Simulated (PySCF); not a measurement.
Al(Me)(Cl) (CH3AlCl), SMILES [Al+]([Cl])[CH3], charge +1. Heavy atoms are numbered as in [Al+:1]([CH3:2])[Cl:6]. Hydrogens are named by the atom that carries them.

Geometry optimised at B3LYP-D3(BJ)/def2-TZVP. The spin state was assumed, not searched. The isomer is the one that the SMILES or the coordinates give; other isomers of the formula were not compared.

The numbers are results of PySCF with HF/def2-TZVPD, not measurements.

Atomic charges (e), one atom of each kind:

```csv
atom,IAO,meta-Löwdin
Al1,1.37,(withheld)
C2 (CH3),-0.75,(withheld)
H on C2,0.20,(withheld)
Cl6,-0.22,(withheld)
```

Task: What belongs in the gaps? (An estimate is asked for; the answer gives what the named calculation found.)

Result: 
- Al1, meta-Löwdin: 1.24
- C2 (CH3), meta-Löwdin: -0.57
- H on C2, meta-Löwdin: 0.17
- Cl6, meta-Löwdin: -0.17
